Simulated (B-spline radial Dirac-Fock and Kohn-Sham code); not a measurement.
These are calculated numbers from a radial finite-basis atomic code; the model is Dirac-Fock (average of configuration) total-energy differences with a finite nucleus, the Breit interaction including its frequency dependence, and self-energy and vacuum-polarisation corrections. Correlation and solid-state effects are left out.

Question: An atom or ion in its tabulated ground configuration has these computed binding energies (the last is its least bound level). Which is it?

```
level  binding energy (eV)
   1s              81361.2
2p1/2              16183.1
2p3/2              14462.1
   3s               5997.4
3p1/2               5739.6
3p3/2               5333.3
   3d               4881.6
```

Answer: Pt⁵¹⁺: Z = 78 with 27 electrons, [Ar] 3d9. The hydrogen-like estimate √(E/Ry) = 77.3 for the K level lies 0.7 below Z (screening lowers it, relativity raises it); the outermost level, at 4881.6 eV, fixes the charge.

Question: An atom or ion in its tabulated ground configuration has these computed binding energies (the last is its least bound level). Which is it?

```csv
level,binding energy (eV)
1s,81571.8
2p3/2,12769.9
3p1/2,3998.9
4s,1553.1
4p1/2,1432.1
4d3/2,1125.5
4f,859.0
```

Answer: Au²⁶⁺: Z = 79 with 53 electrons, [Kr] 4d10 4f7. The hydrogen-like estimate √(E/Ry) = 77.4 for the K level lies 1.6 below Z (screening lowers it, relativity raises it); the outermost level, at 859.0 eV, fixes the charge.

Question: Identify the element and charge state from the binding energies below (tabulated ground configuration; the least bound level is included).

```tsv
level	binding energy (eV)
2s	29523.0
3d3/2	5323.0
3d5/2	5037.5
4s	2392.9
4p1/2	2184.5
4d5/2	1363.5
6p	254.3
```

Answer: No¹⁴⁺: Z = 102 with 88 electrons, [Xe] 4f14 5d10 5f7 6s2 6p1.
